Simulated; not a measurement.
Polarisability of the cerium ion Ce4+, [Xe], at imaginary frequency. All-electron calculation, scalar-relativistic Kohn-Sham, LDA (Slater exchange, Perdew-Wang correlation), spin-unpolarised, spherical densities, finite nucleus; Fermi nuclear charge, rms radius 4.8771 fm. Program: a radial shooting solver on a logarithmic mesh with Libxc functionals. Response by self-consistent Sternheimer equations with the Hartree and adiabatic LDA kernel, the relativistic mass of each level held fixed and spin-orbit coupling left out.

| w (hartree) | alpha1(iw) (bohr^3) | alpha2(iw) (bohr^5) |
|---|---|---|
| 0.00266 | 5.808 | 18.98 |
| 0.0143 | 5.807 | 18.97 |
| 0.0360 | 5.803 | 18.95 |
| 0.0697 | 5.789 | 18.88 |
| 0.118 | 5.752 | 18.70 |
| 0.186 | 5.670 | 18.33 |
| 0.280 | 5.505 | 17.65 |
| 0.413 | 5.190 | 16.54 |
| 0.605 | 4.640 | 14.91 |
| 0.892 | 3.789 | 12.67 |
| 1.35 | 2.707 | 9.688 |
| 2.12 | 1.640 | 6.191 |
| 3.59 | 0.8318 | 3.027 |
| 6.94 | 0.3239 | 1.035 |
| 17.5 | 0.07391 | 0.1972 |

Static values: alpha1 = 5.808 bohr^3 (0.8607 angstrom^3; uncoupled 9.898), alpha2 = 18.98 bohr^5, alpha3 = 100.8 bohr^7. C6 = 32.74, C8 = 547.1, triple-dipole C9 = 137.0 atomic units. One-pole (London) frequency 4 C6 / (3 alpha1^2) = 1.294 hartree, against 2.214 for minus the highest occupied eigenvalue.

Timing: the calculation behind this needed 0.53 s on one thread (processor not recorded).
